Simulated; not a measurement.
Ideal-gas functions of `ClC1=C[SiH2]1` at 500 K and 1 bar, from a frequency run at PBE0-D4/def2-TZVP.

Molar mass 90.58 g/mol, point group Cs (symmetry number 1), electronic degeneracy 1, moments of inertia 31.388, 206.938, 232.28 u Å². Harmonic wavenumbers (cm⁻¹, unscaled): 274, 292, 489, 557, 656, 672, 759, 843, 949, 987, 1067, 1611, 2235, 2244, 3228.

Use S(trans) = R[1.5 ln M + 2.5 ln T − 1.1517]; rotational temperatures θ = 24.2544 K / I; S(rot) = R[ln(√π/σ · √(T³/θAθBθC)) + 1.5]; for each mode x = 1.438777 ν̃/T, S = R[x/(eˣ − 1) − ln(1 − e⁻ˣ)] and H = RT x/(eˣ − 1); 1 cm⁻¹ = 0.0119627 kJ/mol; R = 8.31446 J/(mol·K).

Question: By hand: the entropy, in J/(mol·K).

Answer: Translation 175.8. Rotation: θ = 0.7727, 0.1172, 0.1044 K, giving 114.1. Vibration, mode by mode: 10.50, 10.00, 6.13, 5.23, 4.17, 4.02, 3.30, 2.73, 2.14, 1.97, 1.64, 0.46, 0.10, 0.10, 0.01, in all 52.5. Electronic 0.0. Sum 342.4 J/(mol·K).

Question: By hand: H − E and G − E in kJ/mol, counted from the electronic energy.

Answer: Zero-point energy ½ × 16863 × 0.0119627 = 100.9; thermal vibration 16.3; translation, rotation and pV give 4 RT = 16.6. H − E = 133.8 kJ/mol, and G − E = 133.8 − 500 × 342.4/1000 = -37.4 kJ/mol.

Vibration gives 15 % of the entropy.

Wall times of runs on this molecule (7 atoms): PBE0-D4/def2-TZVP relaxation, 21 s; PBE0-D4/def2-TZVP vibrational analysis, 88 s. They ran on 2 threads of Arm Neoverse V2. The hosts were shared, so the times are rough. The program was a development build.
